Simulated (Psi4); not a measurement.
C₃H₇O₂, charge -1, singlet, at a GFN2-xTB geometry (a state made from the parent by changing its charge) (a gas-phase anion, which may not be bound at this level); LCCD/6-31G in Psi4.

Input for Psi4:
```
memory 2 GB

molecule mol {
-1 1
C     1.161482    1.074409   -0.013542
C     0.580902   -0.378986    0.119928
O     0.952450   -1.036895    1.184361
C    -0.990238   -0.236304    0.049198
O    -1.467246    0.336971   -1.172644
H     0.900451    1.650040    0.874144
H     2.247062    1.024744   -0.084834
H     0.761019    1.566734   -0.899474
H     0.855507   -0.890544   -0.871394
H    -1.315489    0.378829    0.901202
H    -1.413624   -1.242238    0.177075
H    -2.429437    0.357119   -1.123969
}

set {
  basis 6-31g
  reference rhf
}

energy('lccd')
print_variables()
```

It wrote (shortened):

```
   => Loading Basis Set <=

    Name: 6-31G
    Role: ORBITAL
    Keyword: BASIS

         ---------------------------------------------------------
                                   SCF
               by Justin Turney, Rob Parrish, Andy Simmonett
                          and Daniel G. A. Smith
                              RHF Reference
         ---------------------------------------------------------

  ==> Geometry <==

    Molecular point group: c1
    Full point group: C1

    Geometry (in Angstrom), charge = -1, multiplicity = 1:

       Center              X                  Y                   Z               Mass
    ------------   -----------------  -----------------  -----------------  -----------------
         C            1.156231311093     1.111971365693    -0.027122352079    12.000000000000
         C            0.575651311093    -0.341423634307     0.106347647921    12.000000000000
         O            0.947199311093    -0.999332634307     1.170780647921    15.994914619570
         C           -0.995488688907    -0.198741634307     0.035617647921    12.000000000000
         O           -1.472496688907     0.374533365693    -1.186224352079    15.994914619570
         H            0.895200311093     1.687602365693     0.860563647921     1.007825032230
         H            2.241811311093     1.062306365693    -0.098414352079     1.007825032230
         H            0.755768311093     1.604296365693    -0.913054352079     1.007825032230
         H            0.850256311093    -0.852981634307    -0.884974352079     1.007825032230
         H           -1.320739688907     0.416391365693     0.887621647921     1.007825032230
         H           -1.418874688907    -1.204675634307     0.163494647921     1.007825032230
         H           -2.434687688907     0.394681365693    -1.137549352079     1.007825032230

  Running in c1 symmetry.

  Rotational constants: A =      0.27244  B =      0.12239  C =      0.09239 [cm^-1]
  Rotational constants: A =   8167.58598  B =   3669.29159  C =   2769.64956 [MHz]
  Nuclear repulsion =  182.882977231785588

  Charge       = -1
  Multiplicity = 1
  Electrons    = 42
  Nalpha       = 21
  Nbeta        = 21

  ==> Algorithm <==

  SCF Algorithm Type is PK.
  DIIS enabled.
  MOM disabled.
  Fractional occupation disabled.
  Guess Type is SAD.
  Energy threshold   = 1.00e-08
  Density threshold  = 1.00e-08
  Integral threshold = 1.00e-12

  ==> Primary Basis <==

  Basis Set: 6-31G
    Blend: 6-31G
    Number of shells: 39
    Number of basis functions: 59
    Number of Cartesian functions: 59
    Spherical Harmonics?: false
    Max angular momentum: 1

  ==> Integral Setup <==

  Using in-core PK algorithm.
   Calculation information:
      Number of atoms:                  12
      Number of AO shells:              39
      Number of primitives:             98
      Number of atomic orbitals:        59
      Number of basis functions:        59

      Integral cutoff                 1.00e-12
      Number of threads:                 1

  Performing in-core PK
  Using 3134670 doubles for integral storage.
  We computed 285112 shell quartets total.
  Whereas there are 304590 unique shell quartets.

  ==> DiskJK: Disk-Based J/K Matrices <==

    J tasked:                  Yes
    K tasked:                  Yes
    wK tasked:                  No
    Schwarz Cutoff:          1E-12

  Minimum eigenvalue in the overlap matrix is 5.8426279754E-03.
  Reciprocal condition number of the overlap matrix is 1.1361044669E-03.
    Using symmetric orthogonalization.

  ==> Pre-Iterations <==

  SCF Guess: Superposition of Atomic Densities via on-the-fly atomic UHF (no occupation information).

   -------------------------
    Irrep   Nso     Nmo
   -------------------------
     A         59      59
   -------------------------
    Total      59      59
   -------------------------

  ==> Iterations <==

                        Total Energy        Delta E     RMS |[F,P]|

[...]
  @RHF Final Energy:  -267.21244961308639
    Total Energy =                       -267.2124496130863918
[...]
        *                  (Linearized CCD)                   *
        *                                                     *
        *                   Eugene DePrince                   *
        *                                                     *
        *******************************************************

  ==> Input parameters <==

        Freeze core orbitals?                  no
        Use frozen natural orbitals?           no
        r_convergence:                  1.000e-07
        e_convergence:                  1.000e-06
        Number of DIIS vectors:                 8
        Number of frozen core orbitals:         0
        Number of active occupied orbitals:    21
        Number of active virtual orbitals:     38
        Number of frozen virtual orbitals:      0

  ==> Memory <==

        minimum memory requirements for QCISD =        14.62 mb
        (T) algorithm:                                 12.76 mb (low-memory)
        memory requirements for QCISD(T) =             12.76 mb

  ==> Define tiling <==

        v(ab,cd) diagrams will be evaluated in   1 blocks.
        v(ab,ci) diagrams will be evaluated in   1 blocks over ov2.
        v(ab,ci) diagrams will be evaluated in   1 blocks over ov.

  Allocate cpu memory (    23.41 mb).....done.
  Initialize cpu memory..................done.

  Begin CEPA(0) iterations

   Iter  DIIS          Energy       d(Energy)          |d(T)|     time
      0   0 1   -0.5272212670   -0.5272212670    0.3728213783        0
      1   1 1   -0.5452585562   -0.0180372891    0.0650663045        1
      2   2 1   -0.5641089593   -0.0188504031    0.0255363019        0
      3   3 1   -0.5671252808   -0.0030163215    0.0068856936        0
      4   4 1   -0.5673624394   -0.0002371586    0.0021394065        1
      5   5 1   -0.5673814930   -0.0000190537    0.0008145527        0
      6   6 1   -0.5673835338   -0.0000020407    0.0002606631        0
      7   7 1   -0.5673837184   -0.0000001847    0.0001030138        1
      8   8 1   -0.5673837435   -0.0000000251    0.0000266909        0
      9   8 2   -0.5673837457   -0.0000000022    0.0000089816        1
     10   8 3   -0.5673837459   -0.0000000003    0.0000034053        0
     11   8 4   -0.5673837460   -0.0000000000    0.0000011252        0
     12   8 5   -0.5673837460   -0.0000000000    0.0000004639        1
     13   8 6   -0.5673837460   -0.0000000000    0.0000001535        0
     14   8 7   -0.5673837460   -0.0000000000    0.0000000540        0

  CEPA(0) iterations converged!

  CEPA(0) variational energy:      -0.567383745966
  CEPA(0) transition energy:       -0.567383750177

        OS SCS-MP2 correlation energy:          -0.482203799160
        SS SCS-MP2 correlation energy:          -0.041794922573
        SCS-MP2 correlation energy:             -0.523998721733
      * SCS-MP2 total energy:                 -267.736448334819

        OS MP2 correlation energy:              -0.401836499300
        SS MP2 correlation energy:              -0.125384767718
        MP2 correlation energy:                 -0.527221267018
      * MP2 total energy:                     -267.739670880105

        OS CEPA(0) correlation energy:          -0.463501387724
        SS CEPA(0) correlation energy:          -0.103882362453
        CEPA(0) correlation energy:             -0.567383745966
      * CEPA(0) total energy:                 -267.779833359053

  Total time for CEPA(0) iterations:       4.11 s (user)
                                        1.07 s (system)
                                           5 s (total)

  Time per iteration:                   0.29 s (user)
                                        0.08 s (system)
                                        0.36 s (total)

  Variable Map:
  ----------------------------------------------------------------------------
[...]
  Array Variable Map:
  ----------------------------------------------------------------------------
[...]
[...]
```
